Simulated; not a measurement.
All-electron atom: neutral thulium in [Xe] 4f13 6s2.

Method: scalar-relativistic Kohn-Sham, PBE, spin-unpolarised, spherical densities, finite nucleus; Fermi nuclear charge, rms radius 5.2256 fm; computed with a radial shooting solver on a logarithmic mesh with Libxc functionals.

Energy parts (hartree):
| part | energy |
|---|---|
| total | -13566.0063 |
| kinetic | 14742.0406 |
| electron-nucleus | -33340.8077 |
| Hartree | 5317.8760 |
| exchange-correlation | -285.1152 |

Orbitals (lengths in bohr, moments of r in powers of bohr):
| orbital | occ. | eigenvalue (hartree) | <1/r> | <r^2> |
|---|---|---|---|---|
| 1s | 2 | -2178.331 | 79.07 | 0.0005486 |
| 2s | 2 | -367.5346 | 18.42 | 0.008516 |
| 2p | 6 | -324.5533 | 16.97 | 0.006945 |
| 3s | 2 | -82.60210 | 6.801 | 0.05580 |
| 3p | 6 | -69.58227 | 6.343 | 0.05625 |
| 3d | 10 | -53.49733 | 6.009 | 0.04686 |
| 4s | 2 | -16.27080 | 2.872 | 0.2799 |
| 4p | 6 | -11.99198 | 2.625 | 0.3178 |
| 4d | 10 | -6.30676 | 2.318 | 0.3795 |
| 5s | 2 | -1.96102 | 1.077 | 1.708 |
| 5p | 6 | -0.98880 | 0.8857 | 2.482 |
| 6s | 2 | -0.14241 | 0.3153 | 18.04 |
| 4f | 13 | -0.11386 | 1.686 | 0.9310 |

The highest occupied level is 4f at -3.098 eV. The density falls to 0.001 e/bohr^3 at r = 5.07 bohr.

Run time: the calculation behind this needed 0.28 s on one thread (processor not recorded).
